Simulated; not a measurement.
Program: an electronic-structure code. Geometries: PBE0-D4/def2-TZVP. ΔE: electronic, gas phase. CBS: MP2 limit from def2 TZ/QZ plus the TZ coupled-cluster correction, frozen cores. Functionals use def2-TZVPP. B3LYP here is the variant with VWN-RPA as its local correlation; programs differ in this. For Ge outer-core shells are correlated without core-valence functions, which leaves a few kJ/mol of doubt a bond. Scalar relativity is left out up to krypton. One conformer a species, not always the lowest.

Consider the substitution at a C–Ge bond: `[CH3][GeH2][CH2]S` + `O[SiH](O)S` → `CO[SiH](O)S` + `S[CH2][GeH3]`.

```csv
level,ΔE (kJ/mol),difference from CCSD(T)/CBS
PBE0-D4,86.0,-3.9
ωB97X-V,80.9,-9.0
ωB97M-V,85.5,-4.4
B2PLYP,84.5,-5.4
PBE0,85.5,-4.4
B3LYP,79.0,-10.9
MP2/def2-TZVPP,96.9,7.0
SCS-MP2/def2-TZVPP,88.8,-1.1
CCSD(T)/def2-TZVPP,88.7,-1.2
HF/def2-QZVPP,70.9,-19.0
CCSD(T)/CBS,89.9,0
```

Largest T1 diagnostic among the species: 0.011.

In def2-TZVPP, CCSD(T) changes the Hartree–Fock value by +16.5 kJ/mol (the triples alone add +1.3 kJ/mol) and MP2 changes it by +24.7 kJ/mol.

CCSD(T)/CBS has its own doubt, a few kJ/mol and more with outer-core shells, so smaller differences from it don't rank the levels.

Wall times of runs on species here (8 to 12 atoms): PBE0-D4/def2-TZVPP single point (4 runs), 3 to 4.4 s each; CCSD(T)/def2-TZVPP single point (4 runs), 77 s to 3.9 min each. They ran on 2 to 4 threads of Arm Neoverse V1. The hosts were shared, so the times are rough. The program was a development build.
